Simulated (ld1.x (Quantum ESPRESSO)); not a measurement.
# Reading a pseudo-wave (polonium (Po))

Columns: radius, all-electron u(r) and pseudo u(r) of the 5d shell (level -35.23 eV) of polonium in the configuration [Xe] 4f14 5d10 6s2 6p3.75; PBE, scalar-relativistic, TM semilocal scheme, ld1.x (Quantum ESPRESSO) 7.5.

| r (bohr) | all-electron | pseudo |
| --- | --- | --- |
| 0.100 | 0.3711 | 0.0049 |
| 0.200 | -0.1539 | 0.0374 |
| 0.300 | -0.5368 | 0.1170 |
| 0.400 | -0.3924 | 0.2488 |
| 0.500 | -0.0014 | 0.4217 |
| 0.600 | 0.4019 | 0.6116 |
| 0.700 | 0.7160 | 0.7893 |
| 0.800 | 0.9186 | 0.9287 |
| 0.900 | 1.0224 | 1.0148 |
| 1.000 | 1.0505 | 1.0447 |
| 1.100 | 1.0269 | 1.0264 |
| 1.200 | 0.9706 | 0.9731 |
| 1.300 | 0.8962 | 0.8988 |
| 1.400 | 0.8136 | 0.8152 |
| 1.500 | 0.7294 | 0.7301 |
| 1.600 | 0.6479 | 0.6480 |
| 1.700 | 0.5713 | 0.5713 |
| 1.800 | 0.5011 | 0.5011 |
| 1.900 | 0.4374 | 0.4374 |
| 2.000 | 0.3806 | 0.3806 |
| 2.100 | 0.3302 | 0.3302 |
| 2.200 | 0.2858 | 0.2858 |
| 2.300 | 0.2468 | 0.2468 |
| 2.400 | 0.2129 | 0.2129 |
| 2.500 | 0.1833 | 0.1833 |
| 2.600 | 0.1576 | 0.1576 |

Q: How many radial nodes do the two functions have?

A: The all-electron 5d function has n − l − 1 = 2; the pseudo-wave has 0, since the states of the same l below it are removed with the core.

Q: At about which radius was the pseudo-wave matched?

A: 1.80 bohr. The columns agree to 0.0005 from 1.60 bohr on; several derivatives are matched, so the curves merge somewhat inside the radius.

Q: Where does each function peak?

A: Outermost all-electron maximum near 1.00 bohr, pseudo maximum near 1.00 bohr (to the table’s step).

Q: Is the pseudo-wave norm-conserving?

A: Yes: the TM semilocal scheme keeps the norm inside the radius equal to the all-electron one, which fixes the energy derivative of the logarithmic derivative at the level.

Timing: the run behind this needed 1.3 s of wall time on one thread (processor not recorded).
